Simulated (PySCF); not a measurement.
A PySCF script (with the pyscf-properties extension) for the NMR shieldings of SMILES C[SiH2]SC1(C)CC1, C5H12SSi, on a GFN2-xTB geometry:

```python
import basis_set_exchange as bse
import numpy as np
from pyscf import gto, dft
from pyscf.prop import nmr

atoms = """
C     3.488437    0.046124    0.054586
Si    1.750397    0.097155   -0.680723
S     0.418213   -0.300857    0.956877
C    -1.203338   -0.164641    0.156515
C    -1.568088   -1.371910   -0.666700
C    -2.263179    0.542265    0.944874
C    -1.657730    1.200662   -0.259424
H     4.232330    0.235326   -0.712116
H     3.698166   -0.924835    0.493525
H     3.611836    0.791999    0.834081
H     1.569626   -0.931357   -1.706336
H     1.410711    1.406496   -1.236849
H    -0.894982   -1.477624   -1.516335
H    -1.495880   -2.271380   -0.057379
H    -2.586891   -1.282859   -1.039058
H    -3.274664    0.169382    0.879941
H    -2.000303    0.926581    1.917841
H    -0.994226    2.036022   -0.095538
H    -2.250239    1.282700   -1.159045
"""
names = dict.fromkeys(["C", "Si", "S", "H"], "pcSseg-1")
basis = {el: gto.basis.parse(bse.get_basis(n, elements=[el], fmt="nwchem")) for el, n in names.items()}
mol = gto.M(atom=atoms, basis=basis, charge=0, verbose=0)
mf = dft.RKS(mol, xc="PBE0")
mf.grids.level = 2
mf.grids.alignment = dft.numint.BLKSIZE   # the property module wants whole blocks of grid points
mf.conv_tol = 1e-9
mf.kernel()

calc = nmr.RKS(mf)   # GIAO
C = mf.mo_coeff
Co = C[:, mf.mo_occ > 0]
resp = mf.gen_response(singlet=True, hermi=2)
def vind(x):   # induced exchange potential for any number of trial vectors
    d = np.einsum("pi,xij,qj->xpq", C, 2 * x.reshape(-1, C.shape[1], Co.shape[1]), Co, optimize=True)
    return np.einsum("xpq,pi,qj->xij", resp(d - d.transpose(0, 2, 1)), C, Co, optimize=True).ravel()
mo1, _ = nmr.rhf.solve_mo1(calc, with_cphf=vind)
sigma = calc.kernel(mo1)
for i, s in enumerate(sigma):   # ppm
    w = np.linalg.eigvalsh((s + s.T) / 2)
    print("%2d %-2s iso %8.1f  s11 %8.1f  s22 %8.1f  s33 %8.1f" % (i, mol.atom_pure_symbol(i), w.mean(), *w))
```

Question: What are the results?

Answer: 
```
 0 C  iso    194.2  s11    191.3  s22    192.6  s33    198.8
 1 Si iso    381.2  s11    349.7  s22    371.2  s33    422.7
 2 S  iso    579.5  s11    358.7  s22    494.1  s33    885.8
 3 C  iso    162.7  s11    137.0  s22    138.7  s33    212.4
 4 C  iso    158.0  s11    130.7  s22    156.0  s33    187.3
 5 C  iso    166.8  s11    125.4  s22    176.2  s33    198.7
 6 C  iso    168.3  s11    125.5  s22    177.0  s33    202.4
 7 H  iso     31.5  s11     26.6  s22     27.9  s33     40.0
 8 H  iso     31.3  s11     26.1  s22     29.5  s33     38.4
 9 H  iso     31.4  s11     26.3  s22     29.5  s33     38.3
10 H  iso     26.7  s11     22.3  s22     26.3  s33     31.5
11 H  iso     26.9  s11     22.6  s22     26.6  s33     31.4
12 H  iso     29.6  s11     24.4  s22     29.0  s33     35.4
13 H  iso     29.7  s11     25.7  s22     27.2  s33     36.3
14 H  iso     31.2  s11     25.8  s22     28.4  s33     39.5
15 H  iso     31.1  s11     25.1  s22     27.6  s33     40.5
16 H  iso     30.8  s11     24.5  s22     28.9  s33     39.0
17 H  iso     30.9  s11     25.3  s22     28.9  s33     38.5
18 H  iso     31.1  s11     25.7  s22     27.5  s33     40.2
```

These numbers come from an equivalent density-fitted implementation of the same equations, which agrees with the script to about 0.01 ppm for H and up to a few tenths of a ppm for heavy atoms, so last digits may differ.

Question: Turn these shieldings into chemical shifts. Scale: ¹³C (186.93 ppm), ²⁹Si (349.16 ppm), ¹H (31.72 ppm) against TMS; CS2 for ³³S (503.73 ppm) (reference shieldings calculated alike).

Answer: Averaging equivalent atoms: C 4: 28.9; C 3: 24.2; C 5/6: 19.4; C 0: -7.3; Si 1: -32.0; S 2: -76; H 10/11: 4.93; H 12/13/14: 1.54; H 16/17: 0.86; H 15/18: 0.63; H 7/8/9: 0.32 ppm. 

Size and cost of the density-fitted run: 193 basis functions, 74 s wall time on 1 thread of an Arm Neoverse N1, shared host; peak memory 0.86 GiB.
